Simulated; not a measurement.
Species: Rg. Configuration: [Rn] 5f14 6d10 7s1 (a chosen configuration; the ground configuration is not known).

Method: Dirac Kohn-Sham, PBE, spin-unpolarised, spherical densities, point nucleus; computed with a radial shooting solver on a logarithmic mesh with Libxc functionals.

Energy parts (eV):
| part | energy |
|---|---|
| total | -1261153.57 |
| kinetic | 1824330.80 |
| electron-nucleus | -3517258.50 |
| Hartree | 450638.85 |
| exchange-correlation | -18864.72 |

Orbitals (lengths in bohr, moments of r in powers of bohr; <r^-3> diverges for s and p1/2):
orbital  occ.  eigenvalue (eV)   <1/r>  <r^-3>
1s1/2       2        -188161.9   187.5       -
2s1/2       2        -38063.13   49.94       -
2p1/2       2        -36842.56   49.51       -
2p3/2       4        -26486.28   28.44   71530
3s1/2       2        -10155.11   17.40       -
3p1/2       2        -9617.302   17.19       -
3p3/2       4        -7117.387   11.57   19350
3d3/2       4        -6364.722   11.47    3504
3d5/2       6        -5935.541   10.64    2350
4s1/2       2        -2877.308   7.361       -
4p1/2       2        -2625.978   7.208       -
4p3/2       4        -1916.713   5.302    5649
4d3/2       4        -1551.929   5.134   998.7
4d5/2       6        -1437.065   4.836   645.7
4f5/2       6        -958.0367   4.621   175.1
4f7/2       8        -924.3922   4.510   158.8
5s1/2       2        -733.4023   3.379       -
5p1/2       2        -624.1638   3.250       -
5p3/2       4        -423.0561   2.513    1593
5d3/2       4        -271.3978   2.308   253.3
5d5/2       6        -242.9815   2.185   160.2
6s1/2       2        -126.2663   1.484       -
6p1/2       2         -88.2853   1.359       -
5f5/2       6         -65.3689   1.800   31.39
5f7/2       8         -59.5535   1.753   27.90
6p3/2       4         -48.0876   1.036   293.2
7s1/2       1          -8.5536  0.5027       -
6d3/2       4          -8.1347  0.7429   25.93
6d5/2       6          -5.4171  0.6738   14.45
7p1/2       0          -2.3647  0.3620       -

The highest occupied level is 6d5/2 at -5.417 eV. The density falls to 0.001 e/bohr^3 at r = 4.37 bohr. Summed over all electrons, <r^2> = 78.82 bohr^2, which gives a Langevin (diamagnetic) susceptibility term of -62.4 x 10^-6 cm^3/mol.

Time and hardware: the run behind this needed 0.36 s (wall time) on one thread (processor not recorded).
